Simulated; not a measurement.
Reactions of C₃H₇NSi, SMILES `C=C=C(N)[SiH3]`.

Isolated molecules relaxed with PBE0-D4/def2-TZVP; ΔE leaves out vibrations. CBS: MP2 limit from def2 TZ/QZ plus the TZ coupled-cluster correction, frozen cores. This one scheme is used for every species. DFT in def2-TZVPP. B3LYP here is the variant with VWN-RPA as its local correlation; programs differ in this. Each species was taken in one conformer, which may not be the lowest.

```json
{"reaction": "`C=C=C(N)[SiH3]` + `NC(O)(F)F` → `OC(F)(F)N[SiH3]` + `C=C=CN`", "B2PLYP (kJ/mol)": "-43", "B3LYP-D4 (kJ/mol)": "-42", "MP2/CBS(def2) (kJ/mol)": "-40"}
{"reaction": "`C=C=C(N)[SiH3]` + `C=C[SiH2]O` → `C=C([SiH3])[SiH2]O` + `C=C=CN`", "B2PLYP (kJ/mol)": "3", "B3LYP-D4 (kJ/mol)": "2", "MP2/CBS(def2) (kJ/mol)": "3"}
{"reaction": "`C=C=C(N)[SiH3]` + `C[SiH](O)F` → `C[SiH](O)[SiH3]` + `C=C=C(N)F`", "B2PLYP (kJ/mol)": "251", "B3LYP-D4 (kJ/mol)": "242", "MP2/CBS(def2) (kJ/mol)": "274"}
{"reaction": "`C=C=C(N)[SiH3]` + `F[SiH](F)F` → `F[SiH](F)[SiH3]` + `C=C=C(N)F`", "B2PLYP (kJ/mol)": "253", "B3LYP-D4 (kJ/mol)": "242", "MP2/CBS(def2) (kJ/mol)": "280"}
{"reaction": "`C=C=C(N)[SiH3]` + `C=NCO` → `C=NCO[SiH3]` + `C=C=CN`", "B2PLYP (kJ/mol)": "-87", "B3LYP-D4 (kJ/mol)": "-86", "MP2/CBS(def2) (kJ/mol)": "-82"}
{"reaction": "`C=C=C(N)[SiH3]` + `C[NH][AlH][F]` → `C[N]([SiH3])[AlH][F]` + `C=C=CN`", "B2PLYP (kJ/mol)": "-42", "B3LYP-D4 (kJ/mol)": "-42", "MP2/CBS(def2) (kJ/mol)": "-42"}
{"reaction": "`C=C=C(N)[SiH3]` + H₂ → `C=C=C[SiH3]` + NH₃", "B2PLYP (kJ/mol)": "-91", "B3LYP-D4 (kJ/mol)": "-84", "MP2/CBS(def2) (kJ/mol)": "-87"}
{"reaction": "`C=C=C(N)[SiH3]` + `C=C[SiH2]O` → `C=C[SiH2]O[SiH3]` + `C=C=CN`", "B2PLYP (kJ/mol)": "-102", "B3LYP-D4 (kJ/mol)": "-102", "MP2/CBS(def2) (kJ/mol)": "-97"}
{"reaction": "`C=C=C(N)[SiH3]` + `[OH][Al]([OH])[OH]` → `[OH][Al]([OH])[O][SiH3]` + `C=C=CN`", "B2PLYP (kJ/mol)": "-106", "B3LYP-D4 (kJ/mol)": "-102", "MP2/CBS(def2) (kJ/mol)": "-98"}
```

**Question.** Give the CCSD(T)/CBS values in the same order. (Best estimate.)

**Answer.** The program gave: -41, 1, 256, 260, -83, -43, -91, -100, -101 kJ/mol.

Largest T1 diagnostic: 0.013, for `F[SiH](F)[SiH3]`.

Wall-clock times of runs on species here (2 to 13 atoms): PBE0-D4/def2-TZVPP single point (21 runs), 0.05 to 5.5 s each on 2 to 4 threads; B3LYP-D4/def2-TZVPP single point (21 runs), 0.1 to 8.5 s each on 2 to 4 threads; CCSD(T)/def2-TZVPP single point (21 runs), 0.1 s to 8.8 min each on 2 to 4 threads, plus one NVIDIA H100 GPU for one of the runs; PBE0-D4/def2-TZVP vibrational analysis (16 runs), 0.15 s to 4 min each on 2 to 4 threads. They ran on various AMD EPYC, Arm Neoverse and Intel Xeon processors (where recorded). Some hosts and some GPUs were shared with other jobs. The program was a development build.
